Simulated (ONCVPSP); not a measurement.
# What one change does to a pseudopotential (francium, ONCV)

ONCVPSP 4.0.1 input, shortened (lines: element, Z, core and valence counts, functional; n l f; lmax; l rc ep ncon nbas qcut; lloc lpopt rc5 dvloc0; l nproj debl; icmod fcfact rcfact), revPBE, scalar-relativistic:

```
  Fr 87.00   13    4  -102130      upf
    1    0    2.00
    2    0    2.00
    2    1    6.00
    3    0    2.00
    3    1    6.00
    3    2   10.00
    4    0    2.00
    4    1    6.00
    4    2   10.00
    4    3   14.00
    5    0    2.00
    5    1    6.00
    5    2   10.00
    6    0    2.00
    6    1    6.00
    7    0    0.50
    7    1    0.50
    2
    0    3.20    0.00    4    9    4.20
    1    4.00    0.00    4    8    3.80
    2    4.25    0.29    4    7    2.20
    4    5    2.40    0.00
    0    2    2.00
    1    2    1.00
    2    2    3.70
    3    5.25    1.40
```

In the d channel the program set the typed energies aside and used 0.050, 3.750 Ha.

All-electron outer shells of the reference configuration (revPBE, scalar-relativistic, ld1.x):

```
shell  level (eV)  outermost node (bohr)  outermost maximum (bohr)
   5d      -58.38                   0.47                      0.90
   6s      -29.21                   0.88                      1.58
   6p      -12.95                   1.01                      1.93
   7s       -2.50                   2.12                      4.52
   7p       -0.96                   2.79                      7.18
```

Change: p: rc 2.92.

Cutoffs: the cutoffs (Ha) at which the residual kinetic energy of the hardest occupied pseudo-wave falls to 1 and 0.1 mHa per electron; they do not see the model core or the augmentation charge, which bear on the density cutoff. Errors are all-electron minus pseudo energies relative to the spin-unpolarised reference configuration.

Question: How do hardness, ghosts and transferability respond?

Answer: The potential gets neither clearly harder nor softer (4.8 Ha and 6.2 Ha → 4.8 Ha and 6.2 Ha); of the 4 tests that both files solve, the error grows in 2 and shrinks in 0 by more than 15 % and 0.3 meV (median size 0.3 → 0.5 meV); neither file shows a bound ghost.

| quantity | base | changed |
| --- | --- | --- |
| cutoff, loose | 4.8 Ha | 4.8 Ha |
| cutoff, tight | 6.2 Ha | 6.2 Ha |
| loose cutoff by channel | s 4.8 Ha, p 3.4 Ha | s 4.8 Ha, p 3.1 Ha |
| bound ghosts | none | none |
| GHOST(+) flags under 300 eV | d at 80.9 eV | d at 80.9 eV |
| error for 6s2 6p6 7s1 7p0, meV [ΔE -0.76 eV] | -0.1 | -0.3 |
| error for 6s2 6p6 7s0 7p0, meV [ΔE 3.20 eV] | -0.3 | -0.7 |
| error for 6s2 6p6 7s0.5 7p0, meV [ΔE 0.73 eV] | -0.2 | -0.2 |
| error for 6s1 6p6 7s1 7p0, meV [ΔE 32.51 eV] | -189 | -232 |
| s: phases at 3.25 bohr within 0.05 rad from the reference energy up to (Ha; the scan ends near 5) | 1.9 | 1.9 |
| d: phases at 4.33 bohr within 0.05 rad from the reference energy up to (Ha; the scan ends near 5) | 0.3 | 0.3 |
| rms error of d²Exc/dni dnj with the model core, mHa | 1.39 | 1.39 |

Timing: of two timed runs behind this, the shorter needed 7.7 s of wall time and the longer 9 s, on one thread (processor not recorded).
